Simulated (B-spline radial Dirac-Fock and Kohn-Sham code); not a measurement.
# Fm⁴⁺: non-radiative channels of the 4p1/2 vacancy

System: Fm⁴⁺, 1s2 2s2 2p6 3s2 3p6 3d10 4s2 4p6 4d10 4f14 5s2 5p6 5d10 5f10 6s2 6p6.

The computed values come from an atomic code on a B-spline grid: independent-particle radiative and Coulomb Auger rates from relativistic LDA hole-state orbitals, with Dirac-Fock energies. Kinetic energies are configuration averages from the vacuum level; the two-hole energies are estimated from single-hole states.

```tsv
transition	kinetic energy (eV)	width (meV)	share (%)
N2-N4N7	13.59	1540	13.4
N2-N3O3	14.88	341	3.0
N2-N5N6	62.96	995	8.7
N2-N5N7	83.69	279	2.4
N2-N3O4	140.7	226	2.0
N2-N4O1	144.7	739	6.4
N2-N3O5	155.8	315	2.7
N2-N5O1	211.4	114	1.0
N2-N4O2	229.5	617	5.4
N2-N5O2	295.7	504	4.4
N2-N3O7	298.1	113	1.0
N2-N4O3	327.1	647	5.6
N2-N4O4	454.2	338	2.9
N2-N4O5	468.5	459	4.0
N2-N6N7	492.5	203	1.8
N2-N4P1	554.3	149	1.3
N2-N4O7	610.9	189	1.6
N2-N6O1	624.8	120	1.0
N2-N6O2	709.5	430	3.7
N2-N7O2	727.2	650	5.7
N2-N6O4	934.0	139	1.2
N2-N6O5	948.7	142	1.2
N2-N7O4	951.6	310	2.7
N2-O2O5	1168.7	115	1.0
```

Coster-Kronig rates are the weakest part of this model and often come out 1.5 to 2.5 times too large. The listed channels hold 84 % of the non-radiative rate. Summed by principal shells, of 11.5 eV in all: NNO 61.0 %, NNN 26.8 %, NNP 6.6 %, NOO 4.8 %, NOP 0.8 %.
